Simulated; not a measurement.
Relaxation of CH₇AlO₂Si (12 atoms, charge 0, multiplicity 1), to a largest force component of 0.015 eV/Å in at most 40 steps.

Method: RKS r2SCAN-D4/STO-3G.

```xyz
12
Properties=species:S:1:pos:R:3:forces:R:3
C -1.869 0.874 -0.035 0.36 1.90 -0.98
Al -0.336 -0.116 -0.664 0.81 -0.88 -1.62
O -0.023 -0.287 -2.470 -0.10 0.94 2.66
Si 1.191 -1.087 0.914 -4.85 -0.15 0.15
O 2.699 -0.461 0.710 3.15 0.37 -0.13
H -1.952 0.931 1.061 -0.10 -0.16 -0.20
H -1.816 1.966 -0.408 -0.12 -1.80 0.62
H -2.802 0.469 -0.454 -0.02 0.06 0.25
H -0.568 -1.115 -2.679 -0.42 -0.54 -0.11
H 1.154 -2.551 0.730 0.63 0.56 0.24
H 0.617 -0.809 2.295 0.75 -0.38 -0.95
H 2.627 0.510 0.987 -0.08 0.10 0.07
```

Question: Where does it end, and by what steps?

Answer: It did not converge within its limit. The force dipped under the threshold on the way, but the program's further checks kept it going. Limits of this set-up: minimal basis. After 39 steps the energy has fallen by 1.131 eV; O3 moved furthest, 1.41 Å.

| step | energy less start (eV) | largest force component (eV/Å) | accepted |
| --- | --- | --- | --- |
| 0 | 0.0000 | 4.851 | yes |
| 2 | -0.6384 | 1.174 | yes |
| 4 | -0.9099 | 1.171 | yes |
| 6 | -1.0916 | 0.315 | yes |
| 8 | -1.1066 | 0.403 | yes |
| 10 | -1.1118 | 0.033 | yes |
| 12 | -1.1120 | 0.018 | yes |
| 14 | -1.1124 | 0.036 | yes |
| 16 | -1.1126 | 0.189 | no |
| 18 | -1.1139 | 0.113 | yes |
| 20 | -1.1155 | 0.049 | yes |
| 22 | -1.1167 | 0.218 | yes |
| 24 | -1.1186 | 0.123 | yes |
| 26 | -1.1182 | 0.289 | no |
| 28 | -1.1211 | 0.006 | yes |
| 30 | -1.1230 | 0.140 | yes |
| 32 | -1.1251 | 0.087 | yes |
| 34 | -1.1256 | 0.299 | no |
| 36 | -1.1283 | 0.177 | yes |
| 38 | -1.1300 | 0.037 | yes |
| 39 | -1.1308 | 0.027 | yes |

```xyz
12
Properties=species:S:1:pos:R:3
C -1.581 1.053 -0.271
Al -0.443 -0.463 -0.571
O -0.712 -1.410 -1.959
Si 1.295 -1.116 0.796
O 2.509 0.091 1.120
H -2.085 1.001 0.702
H -1.019 1.995 -0.273
H -2.369 1.156 -1.028
H -1.510 -0.981 -2.428
H 2.074 -2.203 0.234
H 0.792 -1.622 2.073
H 1.971 0.823 1.591
```

Time of the run: 120 s on 1 thread of Intel(R) Xeon(R) Platinum 8488C (Sapphire Rapids), on a shared host, peak memory 0.19 GiB.
